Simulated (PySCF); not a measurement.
Mayer bond orders and bond lengths

Compound: C₇H₁₅N.
Numbering: `[CH3:1][C:2]([CH3:3])=[CH:4][C@@H:5]([CH3:6])[CH2:7][NH2:8]` (hydrogens: H9, H10, H11 on C1; H12, H13, H14 on C3; H15 on C4; H16 on C5; H17, H18, H19 on C6; H20, H21 on C7; H22, H23 on N8)

Structure used (GFN2-xTB), in Å, numbered top down from 1:
```xyz
23
C7H15N angstrom
C      1.964   -1.305    0.137
C      1.633    0.160    0.090
C      2.835    1.053   -0.022
C      0.406    0.661    0.166
C     -0.884   -0.092    0.290
C     -1.716    0.491    1.434
C     -1.647   -0.009   -1.053
N     -2.889   -0.754   -1.123
H      2.844   -1.508   -0.469
H      2.188   -1.603    1.162
H      1.147   -1.920   -0.229
H      3.534    0.845    0.788
H      2.554    2.103    0.019
H      3.356    0.870   -0.962
H      0.282    1.736    0.124
H     -0.689   -1.146    0.509
H     -1.981    1.525    1.223
H     -1.149    0.462    2.362
H     -2.632   -0.079    1.581
H     -0.995   -0.385   -1.848
H     -1.876    1.037   -1.274
H     -3.561   -0.386   -0.458
H     -2.728   -1.729   -0.894
```

Bond orders from the PBE0/pcSseg-1 density (PySCF). One conformer (not necessarily the lowest) at the GFN2-xTB geometry, without solvent, vibrations or thermal averaging.

(1) Where do the orders between heavy atoms depart from those drawn in the SMILES?

(2) Set the Mayer orders of the bonds beside their lengths.

Answers

(1) The largest departure is 0.128, at C2–C4 (drawn double, 1.872).

(2) 
```tsv
bond	drawn as	length (Å)	Mayer order
C1–C2	single	1.502	1.065
C2–C3	single	1.501	1.077
C2–C4	double	1.327	1.872
C4–C5	single	1.499	0.998
C5–C6	single	1.530	1.024
C5–C7	single	1.548	0.978
C7–N8	single	1.450	1.038
C1–H9	single	1.088	0.953
C1–H10	single	1.091	0.945
C1–H11	single	1.086	0.952
C3–H12	single	1.090	0.952
C3–H13	single	1.087	0.964
C3–H14	single	1.090	0.946
C4–H15	single	1.083	0.941
C5–H16	single	1.094	0.940
C6–H17	single	1.089	0.965
C6–H18	single	1.088	0.970
C6–H19	single	1.089	0.958
C7–H20	single	1.094	0.955
C7–H21	single	1.093	0.949
N8–H22	single	1.014	0.957
N8–H23	single	1.015	0.958
```

Bonds between the same two heavy elements. C–C: lowest C5–C7 (0.978, 1.548 Å), highest C2–C4 (1.872, 1.327 Å); in 2 of the 15 pairs the longer bond (by over 0.003 Å) has the higher order (by 0.02 or more).

Problem. Sum the orders of all bonds at each heavy atom with more than one neighbour and set the sums beside the valence in the SMILES.

Solution. C1 3.915 (drawn 4), C2 4.014 (drawn 4), C3 3.939 (drawn 4), C4 3.811 (drawn 4), C5 3.940 (drawn 4), C6 3.917 (drawn 4), C7 3.920 (drawn 4), N8 2.953 (drawn 3). Orders between atoms that aren't bonded are not in these sums.

The Mayer order sums products of elements of PS (density times overlap matrix) between the two atoms' basis functions, so it depends on the basis set.

Timing: the PBE0/pcSseg-1 NMR shielding run behind this (23 atoms in its input) took 79 s of wall time on one thread (processor not recorded).
